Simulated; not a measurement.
Someone proposes this structure and relaxes it. C2H2F2Si (intended: SMILES FC1=C[Si@@H]1F), force-field geometry of the drawing.

```xyz
7

F      1.5655     1.5952     0.2809
C      0.7424     0.5308     0.1019
C      0.6038    -0.8700    -0.2576
Si    -0.8773    -0.0712     0.1302
F     -1.7264     0.5512    -1.1869
H      1.0856    -1.7898    -0.5700
H     -1.3936     0.0539     1.5014
```
Charge 0, spin multiplicity 1.

Problem. What does the optimisation end at, by PBE/def2-TZVP, restricted as run?

Solution. After 8 energy evaluations the energy has fallen by 114.5 kJ/mol and the intended bonds are there. The end point (C1): minimum.

Final geometry:
```xyz
7

F      1.8871     1.3400     0.1440
C      0.8171     0.5421     0.0762
C      0.6461    -0.7607    -0.2202
Si    -0.9179     0.0919     0.1425
F     -1.9726     0.4788    -1.0133
H      1.2732    -1.6078    -0.4993
H     -1.7330    -0.0842     1.3700
```

Bonds are judged by distance (1.2 times the sum of covalent radii, 1.32 for bridging hydrogen, 1.5 where pieces are held stiffly; atoms across a flat four-ring of two O, N, S or halogen bridges, and doubly bridged s-block atoms, are not joined).
